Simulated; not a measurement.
Results of a calculation; reference values are marked as such.
The polonium ion Po11+, 73 electrons, occupied as [Xe] 4f14 5d5.

Code: a radial shooting solver on a logarithmic mesh with Libxc functionals. Model: Dirac Kohn-Sham, LB94 model potential, spin-unpolarised, spherical densities, finite nucleus; open shells fill j = l - 1/2 first; Fermi nuclear charge, rms radius 5.5628 fm.

Energy parts (eV):
| part | energy |
|---|---|
| kinetic | 710985.67 |
| electron-nucleus | -1522386.95 |
| Hartree | 218074.32 |
(The LB94 potential has no energy functional, so no total or exchange-correlation energy is given.)

Orbitals (lengths in bohr, moments of r in powers of bohr; <r^-3> diverges for s and p1/2; r(max) is where P^2 peaks):
orbital  occ.  eigenvalue (eV)    r(max)      <r^2>      <r>  <r^-3>
1s1/2       2        -93529.27  0.009473  0.0003349  0.01552       -
2s1/2       2        -17048.94   0.05542   0.005002  0.06457       -
2p1/2       2        -16417.41   0.04032   0.003500  0.05278       -
2p3/2       4        -13942.72   0.04830   0.004676  0.06196   25620
3s1/2       2        -4294.107    0.1560    0.03237   0.1679       -
3p1/2       2        -4003.296    0.1451    0.02931   0.1584       -
3p3/2       4        -3447.736    0.1611    0.03555   0.1750    6108
3d3/2       4        -2965.944    0.1248    0.02701   0.1517    1078
3d5/2       6        -2848.365    0.1291    0.02870   0.1567   869.5
4s1/2       2        -1148.077    0.3501     0.1546   0.3700       -
4p1/2       2        -1020.610    0.3469     0.1559   0.3701       -
4p3/2       4        -883.4135    0.3794     0.1862   0.4050    1513
4d3/2       4        -674.2928    0.3697     0.1910   0.4069   245.7
4d5/2       6        -648.5542    0.3795     0.2011   0.4179   193.2
4f5/2       6        -376.4999    0.3313     0.2105   0.4214   44.45
4f7/2       8        -370.3667    0.3359     0.2161   0.4272   42.02
5s1/2       2        -361.7503    0.7440     0.6965   0.7894       -
5p1/2       2        -315.1840    0.7729     0.7701   0.8286       -
5p3/2       4        -284.7647    0.8442     0.9131   0.9031   335.1
5d3/2       4        -215.3276    0.9344      1.172    1.020   44.76
5d5/2       1        -210.6853    0.9575      1.225    1.043   35.14

The highest occupied level is 5d5/2 at -210.69 eV. For comparison, the ionisation energy in NIST's Atomic Spectra Database is 209 eV (theoretical). In exact Kohn-Sham theory the highest level is minus the ionisation energy; the functional's error, spin-orbit coupling or QED terms that a run lacks, the filling of open shells and the uncertainty of a tabulated value can all part the two. The density falls to 0.001 e/bohr^3 at r = 2.27 bohr. The electron density at the nucleus is 3.218e+06 e/bohr^3. Summed over all electrons, <r^2> = 19.41 bohr^2, which gives a Langevin (diamagnetic) susceptibility term of -15.4 x 10^-6 cm^3/mol.

Beside tabulated values, note that spin-unpolarised runs miss the spin-polarisation part of the exchange energy of open shells.

Timing: the run behind this took 0.12 s (wall time) on one thread (processor not recorded).
